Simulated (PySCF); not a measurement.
**Quadrupole couplings in In(CNMe)Me3 (SMILES C[N+]#[C-]->[In]([CH3])([CH3])[CH3])**

Geometry:
```json
{"atom": "In1", "x (Å)": "0.013", "y (Å)": "0.004", "z (Å)": "-1.262"}
{"atom": "C2", "x (Å)": "0.054", "y (Å)": "-0.015", "z (Å)": "1.214"}
{"atom": "N3", "x (Å)": "0.025", "y (Å)": "-0.018", "z (Å)": "2.377"}
{"atom": "C4", "x (Å)": "-0.021", "y (Å)": "-0.021", "z (Å)": "3.785"}
{"atom": "H5", "x (Å)": "0.483", "y (Å)": "0.874", "z (Å)": "4.176"}
{"atom": "H6", "x (Å)": "0.481", "y (Å)": "-0.919", "z (Å)": "4.172"}
{"atom": "H7", "x (Å)": "-1.068", "y (Å)": "-0.021", "z (Å)": "4.121"}
{"atom": "C8", "x (Å)": "2.179", "y (Å)": "0.015", "z (Å)": "-1.561"}
{"atom": "H9", "x (Å)": "2.411", "y (Å)": "-0.048", "z (Å)": "-2.636"}
{"atom": "H10", "x (Å)": "2.654", "y (Å)": "-0.846", "z (Å)": "-1.066"}
{"atom": "H11", "x (Å)": "2.633", "y (Å)": "0.939", "z (Å)": "-1.172"}
{"atom": "C12", "x (Å)": "-1.090", "y (Å)": "1.882", "z (Å)": "-1.458"}
{"atom": "H13", "x (Å)": "-1.164", "y (Å)": "2.168", "z (Å)": "-2.519"}
{"atom": "H14", "x (Å)": "-0.581", "y (Å)": "2.702", "z (Å)": "-0.927"}
{"atom": "H15", "x (Å)": "-2.114", "y (Å)": "1.791", "z (Å)": "-1.063"}
{"atom": "C16", "x (Å)": "-1.089", "y (Å)": "-1.872", "z (Å)": "-1.486"}
{"atom": "H17", "x (Å)": "-2.058", "y (Å)": "-1.827", "z (Å)": "-0.966"}
{"atom": "H18", "x (Å)": "-0.519", "y (Å)": "-2.727", "z (Å)": "-1.091"}
{"atom": "H19", "x (Å)": "-1.290", "y (Å)": "-2.068", "z (Å)": "-2.551"}
```

Level of theory for the field gradients with picture change: PBE0/pcSseg-1 (x2c-TZVPall-2c with s functions decontracted on In), two-component X2C with spin–orbit coupling (screened-nuclear two-electron part), no solvent, finite nuclei, structure from PBE0-D3(BJ)/def2-SVP (PySCF integrals, density fitting).

Quadrupole moments (barn): 115In 0.77, 14N 0.02044.

(1) Give Vzz, the asymmetry η and eQq/h.

(2) What do the heavy atoms' gradients become without picture change?

## Answers

(1) 
| nucleus | atoms | Vzz (au) | η | eQq/h (MHz) |
| --- | --- | --- | --- | --- |
| 115In | In1 | 5.191 | 0.01 | 939.1 |
| 14N | N3 | 0.115 | 0.01 | 0.55 |

(2) 
```csv
atoms,with picture change,without
In1,5.191,5.693
```

Vzz in au. Without picture change the untransformed operator acts on decoupled orbitals, whose amplitude near the nucleus is too large.

The PySCF run behind this (19 atoms in its input) took 5 min of wall time on one thread of Arm Neoverse V2, with a peak memory of 1.7 GiB. The host was shared with other jobs.
